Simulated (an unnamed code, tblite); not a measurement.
Cost and result up the ladder for 1-butyl-3-methylimidazolium nonaflate (C12H15F9N2O3S) (42 atoms). Charge 0, multiplicity 1. Geometry: PBE-D4/def2-SVP.

```xyz
42

C    -5.3127   -0.7913   -1.9049
C    -4.0701   -1.4522   -1.3070
C    -3.2132   -0.4887   -0.4801
C    -1.9803   -1.1184    0.1654
N    -1.0160   -1.6357   -0.8191
C    -0.7591   -2.9587   -1.1109
C     0.3342   -2.9847   -1.9454
N     0.7193   -1.6732   -2.1488
C     1.9408   -1.2136   -2.8082
C    -0.1022   -0.8727   -1.4449
H    -5.9706   -0.3782   -1.1121
H    -5.9134   -1.5102   -2.4971
H    -5.0388    0.0492   -2.5763
H    -4.3725   -2.3104   -0.6652
H    -3.4531   -1.8895   -2.1238
H    -2.8972    0.3762   -1.1047
H    -3.8206   -0.0522    0.3420
H    -1.4108   -0.3881    0.7803
H    -2.2555   -1.9766    0.8090
H    -1.3583   -3.7709   -0.6910
H     0.8707   -3.8233   -2.3976
H     1.6910   -0.4955   -3.6128
H     2.4586   -2.0868   -3.2432
H     2.5653   -0.7179   -2.0315
H     0.0159    0.2073   -1.2999
O     2.5171    0.2758   -0.2000
S     1.5476   -0.0358    0.9013
O     0.3253    0.8485    0.9048
O     1.2568   -1.4872    1.1027
C     2.4603    0.4590    2.4801
F     1.5805    0.4429    3.5085
F     3.4168   -0.4727    2.7147
C     3.1885    1.8401    2.4657
F     4.2324    1.7813    1.6114
F     3.6789    2.0313    3.7298
C     2.3253    3.0910    2.1091
F     2.1216    3.1281    0.7741
F     1.1362    3.0343    2.7539
C     2.9981    4.4462    2.5109
F     2.3218    5.4537    1.9290
F     2.9667    4.6275    3.8390
F     4.2747    4.4920    2.0926
```

The unnamed code on 2 threads of AMD EPYC 7R13 on a shared host and a share (18 GiB) of an NVIDIA H100 80GB HBM3; xTB runs through tblite on one thread. Times are rough, summed over both states, and most runs start from the orbitals of an earlier one. PBE0-D4/def2-TZVP serves as the yardstick here, not as an exact answer. The other state is a triplet.

The xTB rows come from tblite. Single mean-field runs in def2-TZVP are fitted with def2-universal-jkfit. HOMO above LUMO, or a gap near zero within one spin, warns that the state may not be the lowest or that an electron is smeared out.

xTB has no spin-polarisation term.

```csv
level,functions,vertical triplet (eV),difference from PBE0-D4/def2-TZVP (eV),remarks
GFN1-xTB,143,4.72,0.27,–
GFN2-xTB,128,4.77,0.33,–
PBE-D4/def2-TZVP (with forces),933,4.26,-0.19,gap within one spin near zero (triplet)
PBE0-D4/def2-TZVP,933,4.45,0.00,–
```

(1) Estimate how long each takes.

Results:

(1) PBE0-D4/def2-TZVP 50 s; PBE-D4/def2-TZVP (with forces) 52 s. On shared hardware such times vary by a factor of up to 3.

Wall time of the runs with 42 atoms in the input: PBE0-D4/def2-TZVP single point in the unnamed code (2 runs), 16 to 35 s each on one NVIDIA H100 GPU, with 2 threads; PBE-D4/def2-TZVP single point in the unnamed code (2 runs), 22 to 30 s each on one NVIDIA H100 GPU, with 2 threads. They ran on 2 threads of AMD EPYC 7R13, plus one NVIDIA H100 GPU. The machines and some GPUs were shared, so the times are rough. The unnamed code was a development build.
